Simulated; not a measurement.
Species: Cd I. Configuration: [Kr] 4d10 5s2.

All-electron calculation, Dirac Kohn-Sham, XLYP, spin-unpolarised, spherical densities, finite nucleus; Fermi nuclear charge, rms radius 4.6087 fm. Program: a radial shooting solver on a logarithmic mesh with Libxc functionals.

Energy parts (hartree):
total: -5597.02874
kinetic: 5869.20709
electron-nucleus: -13578.18315
Hartree: 2267.75658
exchange-correlation: -155.80926

Orbitals (lengths in bohr, moments of r in powers of bohr; r(max) is where P^2 peaks):
| orbital | occ. | eigenvalue (hartree) | r(max) | small-component weight |
|---|---|---|---|---|
| 1s1/2 | 2 | -974.4083 | 0.01967 | 3.10e-02 |
| 2s1/2 | 2 | -144.6228 | 0.1113 | 6.51e-03 |
| 2p1/2 | 2 | -134.6497 | 0.08595 | 6.53e-03 |
| 2p3/2 | 4 | -127.5721 | 0.09029 | 6.25e-03 |
| 3s1/2 | 2 | -26.94506 | 0.3240 | 1.85e-03 |
| 3p1/2 | 2 | -22.94772 | 0.3104 | 1.79e-03 |
| 3p3/2 | 4 | -21.68407 | 0.3204 | 1.72e-03 |
| 3d3/2 | 4 | -14.60584 | 0.2640 | 1.60e-03 |
| 3d5/2 | 6 | -14.34902 | 0.2669 | 1.58e-03 |
| 4s1/2 | 2 | -3.88506 | 0.7952 | 4.79e-04 |
| 4p1/2 | 2 | -2.60283 | 0.8281 | 4.20e-04 |
| 4p3/2 | 4 | -2.38772 | 0.8530 | 3.97e-04 |
| 4d3/2 | 4 | -0.44162 | 0.9740 | 2.43e-04 |
| 4d5/2 | 6 | -0.41596 | 0.9849 | 2.37e-04 |
| 5s1/2 | 2 | -0.20850 | 2.333 | 4.46e-05 |

The highest occupied level is 5s1/2 at -5.674 eV. Summed over all electrons, <r^2> = 50.87 bohr^2, which gives a Langevin (diamagnetic) susceptibility term of -40.3 x 10^-6 cm^3/mol. The electron density at the nucleus is 1.596e+05 e/bohr^3. The density falls to 0.001 e/bohr^3 at r = 4.39 bohr.

Time and hardware: the calculation behind this needed 0.09 s on one thread (processor not recorded).
